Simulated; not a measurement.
Reactions of CH₄ClNSeSi (`N=C([SeH])[SiH2]Cl`).

Program: an electronic-structure code. Geometries: PBE0-D4/def2-TZVP. ΔE: electronic, gas phase. CCSD(T)/CBS adds triple-zeta CCSD(T) − MP2 to the extrapolated MP2 energy (def2 sets, frozen cores). This one scheme is used for every species. def2 core potentials past Kr. For Ge, Se, Sn outer-core shells are correlated without core-valence functions, which leaves a few kJ/mol of doubt a bond. Scalar relativity is left out up to krypton. One conformer a species, not always the lowest.

```csv
reaction,CCSD(T)/CBS(def2) (kJ/mol)
`N=C([SeH])[SiH2]Cl` + `C=C[NH][GeH3]` → `C=C[N]([GeH3])[SiH2]Cl` + `N=C[SeH]`,-71
`N=C([SeH])[SiH2]Cl` + H₂ → `N=C([SiH3])[SeH]` + HCl,?
`N=C([SeH])[SiH2]Cl` → `N=C[SeH]` + `[SiH]Cl`,201
`N=C([SeH])[SiH2]Cl` → `N=C(Cl)[SeH]` + `[SiH2]`,384
`N=C([SeH])[SiH2]Cl` + `[SnH4]` → `Cl[SiH2][SnH3]` + `N=C[SeH]`,?
`N=C([SeH])[SiH2]Cl` + `[CH3][AlH][SnH3]` → `Cl[SiH2][SnH3]` + `[CH3][AlH][C](=N)[SeH]`,12
`N=C([SeH])[SiH2]Cl` + `NC[SiH2]F` → `F[SiH2]C[SiH2]Cl` + `N=C(N)[SeH]`,-97
`N=C([SeH])[SiH2]Cl` + NH₃ → `N=C(N)[SiH2]Cl` + H₂Se,-9
```

(1) Fill in the missing values. (An estimate is asked.)

Largest T1 diagnostic: 0.014, for `[SiH2]`.

## Answers

(1) The program gave: `N=C([SeH])[SiH2]Cl` + H₂ → `N=C([SiH3])[SeH]` + HCl: +81.3 kJ/mol; `N=C([SeH])[SiH2]Cl` + `[SnH4]` → `Cl[SiH2][SnH3]` + `N=C[SeH]`: -21.4 kJ/mol.

Wall-clock times of runs on species here (2 to 14 atoms): PBE0-D4/def2-TZVP relaxation (20 runs), 0.15 to 63 s each on 2 to 4 threads, plus one NVIDIA H100 GPU for one of the runs; PBE0-D4/def2-TZVP vibrational analysis (15 runs), 0.15 s to 2.6 min each on 2 to 4 threads. They ran on various AMD EPYC and Arm Neoverse processors (where recorded). Some hosts and some GPUs were shared, and the program was a development build.
